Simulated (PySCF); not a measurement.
# A series of derivatives of CN([SiH3])C[SiH3]

Parent skeleton `[CH3:1][N:2]([SiH3:3])[CH2:4][SiH3:5]`; one hydrogen on atom 5 is replaced by X. Hydrogens on one atom are averaged.

Rapidly exchanging positions averaged, single conformer, isolated molecule, relativity neglected. Coordinates at the GFN2-xTB level; GIAO PBE0/pcSseg-1 shieldings; PySCF.

Referencing at the same level of theory: 13C (σ = 186.93 ppm) and 29Si (σ = 349.16 ppm) and 1H (σ = 31.72 ppm) against TMS; 15N (σ = 267.73 ppm) vs NH3.

(1) Order these by the shift of Si5, most shielded first.
A. X = NH2
B. X = CF=CF2
C. X = CH2CN
D. X = OCH3
E. X = NHCOCH3

(2) Order these by the shift of N2, most shielded first.
A. X = NH2
B. X = CF=CF2
C. X = OCH3

## Answers

(1) B (-53.6 ppm), E (-39.0 ppm), A (-37.4 ppm), C (-34.0 ppm), D (-12.1 ppm).

(2) C (4.4 ppm), B (6.1 ppm), A (10.0 ppm).

Experimental scales use liquid or dissolved standards, which lie at an offset from isolated NH3 (liquid NH3: subtract about 20 ppm).

Timing: 6 timed runs behind this (PBE0/pcSseg-1 NMR shielding; inputs of 18 to 25 atoms) needed 62 s to 2.8 min of wall time each (median 2 min), on one thread of Intel Xeon Platinum 8375C or Intel Xeon at 2.5 GHz. The hosts were shared with other jobs, which can slow a run.
